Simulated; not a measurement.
The same redistribution along the group B, Al, Ga, In.

Computed with an electronic-structure code on PBE0-D4/def2-TZVP structures; ΔE is electronic, products minus reactants. CCSD(T)/CBS adds triple-zeta CCSD(T) − MP2 to the extrapolated MP2 energy (def2 sets, frozen cores). This one scheme is used for every species. Functionals use def2-TZVPP. def2 core potentials past Kr. For Ga, In outer-core shells are correlated without core-valence functions, which leaves a few kJ/mol of doubt a bond. Scalar relativity is left out up to krypton. One conformer a species, not always the lowest.

| reaction | CCSD/CBS(def2) (kJ/mol) | PBE-D4 (kJ/mol) | CCSD(T)/CBS(def2) (kJ/mol) |
| --- | --- | --- | --- |
| `[SiH3]OB(Cl)Cl` + `CO[SiH2]F` → `ClBCl` + `CO[SiH](F)O[SiH3]` | -12 | 1 | -10 |
| `[SiH3][O][Al]([Cl])[Cl]` + `CO[SiH2]F` → `[Cl][AlH][Cl]` + `CO[SiH](F)O[SiH3]` | 15 | 15 | 15 |
| `[SiH3][O][Ga]([Cl])[Cl]` + `CO[SiH2]F` → `[Cl][GaH][Cl]` + `CO[SiH](F)O[SiH3]` | -80 | -75 | -77 |
| `[SiH3][O][In]([Cl])[Cl]` + `CO[SiH2]F` → `[Cl][InH][Cl]` + `CO[SiH](F)O[SiH3]` | -111 | -108 | -106 |

Largest T1 diagnostic: 0.014, for `[SiH3][O][In]([Cl])[Cl]`.

Wall times of runs on species here: PBE0-D4/def2-TZVP vibrational analysis (9 runs), 11 s to 2.7 min each. They ran on 2 to 4 threads of various AMD EPYC and Arm Neoverse processors (where recorded), plus one NVIDIA H100 GPU for one of the runs. Some shared hosts and GPUs; development build.
